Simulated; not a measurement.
Someone proposes this structure and relaxes it. [boroxine]+ (intended: bonds 3 B–H, 6 B–O), all coordinates scaled by 1.25.

```xyz
9

B     -0.7833     1.4766     0.3114
O     -1.6774     0.0322     0.2690
B     -0.8951    -1.4476    -0.0318
O      0.7820    -1.4771    -0.3156
B      1.6759    -0.0303    -0.2919
O      0.8931     1.4436     0.0315
H     -1.4504     2.7458     0.5974
H     -1.6620    -2.6914    -0.0351
H      3.1172    -0.0519    -0.5348
```
Charge +1, spin multiplicity 2.

### Question
Describe the outcome of relaxing it with PBE0/def2-TZVP, unrestricted.

### Answer
After 13 energy evaluations the energy has fallen by 228.0 kcal/mol and the intended bonds are there. Against the start: Newly counted as bonds: B1–H7 (1.46 → 1.20 Å), B3–H8 (1.46 → 1.17 Å), B5–H9 (1.46 → 1.20 Å). The end point (C2v): minimum.

Final geometry:
```xyz
9

B     -0.5863     1.2226     0.2498
O     -1.2352     0.0177     0.2098
B     -0.7854    -1.2716    -0.0228
O      0.5715    -1.0901    -0.2344
B      1.3593     0.0295    -0.2286
O      0.7611     1.2325     0.0221
H     -1.2190     2.2164     0.4823
H     -1.4018    -2.2714    -0.0371
H      2.5357    -0.0857    -0.4410
```

At the end point <S²> = 0.76. Bonds are judged by distance (1.2 times the sum of covalent radii, 1.32 for bridging hydrogen, 1.5 where pieces are held stiffly; atoms across a flat four-ring of two O, N, S or halogen bridges, and doubly bridged s-block atoms, are not joined).
